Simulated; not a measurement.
Species: H3AlN, SMILES `[NH+][AlH2]` (charge 1, multiplicity 3).

Give a relaxed geometry from PBE0-D3(BJ)/def2-TZVP.

One answer among several that fit: the end point of this relaxation (other conformers can exist; outside a Z-matrix the atoms follow the SMILES, hydrogens last).
Z-matrix (Å, degrees):
```
Al
H 1 1.5582
H 1 1.5582 2 149.71
N 1 1.9834 2 105.16 3 -179.98
H 4 1.0297 3 147.79 1 179.97
```
